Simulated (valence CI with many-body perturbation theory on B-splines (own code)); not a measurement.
# E1 line list for Lv⁸⁴⁺

Method: configuration interaction combined with many-body perturbation theory (CI+MBPT): four valence electrons over a frozen Dirac-Fock core [Ar] 3d10, a basis of 11 s, 11 p, 9 d, 7 f, 5 g, 2 h, 1 i functions for each j, with the one-electron correlation potential Σ1, the two-electron term Σ2, the three-electron term Σ3, Breit, model QED; selected CI, second order for the rest (own B-spline code, finite nucleus).

The last digits are not significant, and no measured levels were compared; by estimate large intervals hold to a few tenths of a per cent, small ones and those within an open d or f shell to about a per cent. The start configuration was taken from a lighter ion of the sequence.

Lines 151 to 200 of 252 in falling wavelength, among levels below 237.57 Ry, chosen from the strongest by gf and those to the six lowest levels. Wavelengths and rates use the calculated energies. Electric multipoles are in the length gauge, E1 and E2 with the static RPA response of the core. Weak lines are less certain than strong ones. Lines between different terms over intervals too small for the method are left out, as are lines whose strength nearly cancels. Where a level lies close to another of its J and parity, the split of strength between their lines is uncertain. The highest levels of a list are the least certain.

Levels are named by their leading jj configuration (3d3/2^4 stands for four electrons in 3d with j = 3/2), which in mixed levels can hold well under half, so a name can repeat and another be missing. Letters in brackets count levels of one name in rising energy.

```tsv
λ vac (Å)	Upper	Lower	A (s⁻¹)	S (a.u.)
8.660	(4s 4p1/2 4p3/2^2) J=1 [b]	(4s^2 4p1/2 4p3/2) J=1	1.42e+13	1.36e-02
8.651	(4s 4p1/2 4p3/2 4d5/2) J=2 [d]	(4s^2 4p1/2 4d5/2) J=2	2.62e+13	4.19e-02
8.572	(4s 4p1/2 4p3/2 4d3/2) J=1 [a]	(4s 4p1/2^2 4p3/2) J=1	2.33e+09	2.18e-06
8.569	(4s 4p1/2 4p3/2 4d3/2) J=0 [a]	(4s 4p1/2^2 4p3/2) J=1	5.42e+12	1.68e-03
8.566	(4s 4p1/2 4p3/2 4d3/2) J=2 [a]	(4s 4p1/2^2 4p3/2) J=1	2.58e+12	4.00e-03
8.541	(4s 4p1/2 4p3/2 4d3/2) J=1 [d]	(4s^2 4p1/2 4d3/2) J=2	5.40e+11	4.98e-04
8.530	(4s 4p1/2 4p3/2 4d3/2) J=2 [d]	(4s^2 4p1/2 4d3/2) J=2	5.88e+12	9.00e-03
8.426	(4s 4p1/2 4p3/2 4d3/2) J=1 [a]	(4s 4p1/2^2 4p3/2) J=2	6.11e+11	5.41e-04
8.420	(4s 4p1/2 4p3/2 4d3/2) J=2 [a]	(4s 4p1/2^2 4p3/2) J=2	4.57e+12	6.73e-03
8.393	(4s 4p1/2 4d3/2^2) J=2	(4s 4p1/2^2 4d3/2) J=1	2.05e+13	2.99e-02
8.388	(4s 4p1/2 4p3/2 4d3/2) J=3 [a]	(4s 4p1/2^2 4p3/2) J=2	9.81e+11	2.00e-03
8.364	(4s 4p1/2 4p3/2 4d3/2) J=2 [b]	(4s 4p1/2^2 4p3/2) J=1	5.78e+11	8.35e-04
8.334	(4s 4p1/2 4d3/2^2) J=3	(4s 4p1/2^2 4d3/2) J=2	2.04e+13	4.09e-02
8.325	(4s 4p1/2 4p3/2 4d3/2) J=1 [b]	(4s 4p1/2^2 4p3/2) J=1	1.94e+12	1.65e-03
8.307	(4s 4p1/2 4p3/2 4d3/2) J=2 [c]	(4s 4p1/2^2 4p3/2) J=1	2.13e+11	3.01e-04
8.301	(4s 4p1/2 4p3/2 4d3/2) J=1 [c]	(4s 4p1/2^2 4p3/2) J=1	2.67e+10	2.26e-05
8.276	(4s^2 4p3/2 4f5/2) J=3	(4s^2 4p1/2 4d5/2) J=3	1.61e+13	3.16e-02
8.269	(4s^2 4d3/2^2) J=2	(4s^2 4p1/2 4d3/2) J=1	7.15e+13	9.98e-02
8.264	(4s^2 4p3/2 4f5/2) J=4	(4s^2 4p1/2 4d5/2) J=3	3.62e+13	9.08e-02
8.261	(4s^2 4p3/2 4f5/2) J=3	(4s^2 4p1/2 4d5/2) J=2	1.35e+13	2.63e-02
8.225	(4s 4p1/2 4p3/2 4d3/2) J=2 [b]	(4s 4p1/2^2 4p3/2) J=2	8.24e+12	1.13e-02
8.219	(4s^2 4p3/2 4f5/2) J=2	(4s^2 4p1/2 4d5/2) J=3	7.65e+12	1.05e-02
8.205	(4s^2 4p3/2 4d3/2) J=2	(4s^2 4p1/2 4p3/2) J=2	4.63e+13	6.31e-02
8.204	(4s^2 4p3/2 4f5/2) J=2	(4s^2 4p1/2 4d5/2) J=2	2.34e+13	3.19e-02
8.201	(4s 4p1/2 4p3/2 4d3/2) J=3 [b]	(4s 4p1/2^2 4p3/2) J=2	2.41e+13	4.58e-02
8.191	(4s^2 4p3/2 4d3/2) J=3	(4s^2 4p1/2 4p3/2) J=2	5.03e+13	9.56e-02
8.190	(4s 4p1/2 4d3/2^2) J=0	(4s 4p1/2^2 4d3/2) J=1	6.34e+13	1.72e-02
8.187	(4s 4p1/2 4p3/2 4d3/2) J=1 [b]	(4s 4p1/2^2 4p3/2) J=2	2.46e+13	2.00e-02
8.183	(4s^2 4p3/2 4d3/2) J=1	(4s^2 4p1/2 4p3/2) J=2	8.02e+12	6.51e-03
8.171	(4s^2 4d3/2^2) J=0	(4s^2 4p1/2 4d3/2) J=1	1.32e+14	3.55e-02
8.170	(4s 4p1/2 4p3/2 4d3/2) J=2 [c]	(4s 4p1/2^2 4p3/2) J=2	6.66e+13	8.96e-02
8.169	(4s 4p1/2 4p3/2 4d3/2) J=1 [d]	(4s 4p1/2^2 4p3/2) J=1	8.39e+13	6.77e-02
8.168	(4s^2 4p3/2 4d3/2) J=2	(4s^2 4p1/2 4p3/2) J=1	3.13e+13	4.21e-02
8.167	(4s^2 4d3/2 4d5/2) J=3	(4s^2 4p1/2 4d5/2) J=3	2.25e+13	4.24e-02
8.164	(4s 4p1/2 4p3/2 4d3/2) J=1 [c]	(4s 4p1/2^2 4p3/2) J=2	3.50e+13	2.82e-02
8.163	(4s 4p1/2 4p3/2 4d3/2) J=3 [c]	(4s 4p1/2^2 4p3/2) J=2	3.63e+13	6.82e-02
8.158	(4s 4p1/2 4p3/2 4d3/2) J=2 [d]	(4s 4p1/2^2 4p3/2) J=1	5.05e+13	6.76e-02
8.152	(4s^2 4d3/2 4d5/2) J=3	(4s^2 4p1/2 4d5/2) J=2	1.50e+13	2.81e-02
8.150	(4s^2 4p3/2 4f5/2) J=1	(4s^2 4p1/2 4d5/2) J=2	2.91e+13	2.33e-02
8.147	(4s^2 4p3/2 4d3/2) J=0	(4s^2 4p1/2 4p3/2) J=1	6.23e+13	1.66e-02
8.146	(4s^2 4p3/2 4d3/2) J=1	(4s^2 4p1/2 4p3/2) J=1	5.72e+13	4.58e-02
8.142	(4s 4p1/2 4p3/2 4d3/2) J=0 [b]	(4s 4p1/2^2 4p3/2) J=1	6.61e+13	1.76e-02
8.140	(4s^2 4d3/2 4d5/2) J=1	(4s^2 4p1/2 4d5/2) J=2	3.72e+13	2.97e-02
8.137	(4s^2 4p1/2 4d3/2) J=1	(4s^2 4p1/2^2) J=0	8.76e+13	6.98e-02
8.072	(4s^2 4d3/2^2) J=2	(4s^2 4p1/2 4d3/2) J=2	5.92e+13	7.68e-02
8.036	(4s 4p1/2 4p3/2 4d3/2) J=1 [d]	(4s 4p1/2^2 4p3/2) J=2	5.81e+11	4.47e-04
8.026	(4s 4p1/2 4p3/2 4d3/2) J=2 [d]	(4s 4p1/2^2 4p3/2) J=2	3.43e+12	4.37e-03
7.748	(4s 4p1/2 4p3/2 4d5/2) J=2 [a]	(4s^2 4p1/2 4d3/2) J=2	3.61e+10	4.14e-05
7.738	(4s^2 4d3/2^2) J=2	(4s 4p1/2^2 4p3/2) J=1	2.99e+10	3.42e-05
7.661	(4s 4p1/2 4p3/2 4d5/2) J=3 [b]	(4s^2 4p1/2 4d3/2) J=2	1.59e+09	2.46e-06
```

Time and hardware: the calculation behind this took 10 min (wall time) on one thread of AMD EPYC 7571. The host was shared with other jobs, which can slow a run.
